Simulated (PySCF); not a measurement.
Two-component Hartree-Fock for Am⁸⁴⁺ (americium, charge +84)

Start: [Ne] 3s1; 3s1/2 filled at m_j = +1/2. Calculated with PySCF 2.14 in an even-tempered Gaussian basis (17 s from 36 bohr⁻², ratio 2.4; 15 p from 47 bohr⁻², ratio 2.4; 4 d from 150 bohr⁻², ratio 2.6; 4 f from 220 bohr⁻², ratio 2.6): generalised Hartree-Fock with the X2C-1e Hamiltonian and a Gaussian nucleus; one run each with spin-orbit coupling (SO) switched off, then screened by Boettger's factors.

```json
{"spinor shell": "1s1/2", "electrons": "2", "ε, spin-free (eV)": "-134614.5", "ε, screened SO (eV)": "-134542.8", "weight of nominal j (screened SO)": "1.000", "rms radius, screened SO (bohr)": "0.0145"}
{"spinor shell": "2s1/2", "electrons": "2", "ε, spin-free (eV)": "-32286.7", "ε, screened SO (eV)": "-32268.6", "weight of nominal j (screened SO)": "1.000", "rms radius, screened SO (bohr)": "0.0580"}
{"spinor shell": "2p1/2", "electrons": "2", "ε, spin-free (eV)": "-28088.0", "ε, screened SO (eV)": "-31529.5", "weight of nominal j (screened SO)": "1.000", "rms radius, screened SO (bohr)": "0.0484"}
{"spinor shell": "3s1/2", "electrons": "1", "ε, spin-free (eV)": "-13211.2", "ε, screened SO (eV)": "-13207.9", "weight of nominal j (screened SO)": "1.000", "rms radius, screened SO (bohr)": "0.140"}
```

(1) Where does 2p3/2 lie, and what is the 2p spin-orbit splitting (screened SO)?

```csv
quantity,spin-free,screened SO
E (hartree),-19984.18026,-20066.28695
M_J,1/2,1/2
⟨J²⟩,0.750,0.750
⟨L²⟩,0.000,0.113
⟨S²⟩,0.750,0.863
```

Each row is a mean over spinors that exchange with the open shell spreads.

Breit and QED terms are absent; they matter most for the inner s and p1/2 levels.

Densities and radii are taken from the X2C orbitals without a picture-change correction, which distorts them close to the nucleus.

Without spin-orbit coupling the j labels of p, d and f shells carry no meaning; the spin-free column gives the mean over the occupied spinors of each nl shell.

## Answers

(1) At -26907.7 eV, 4621.8 eV above 2p1/2.
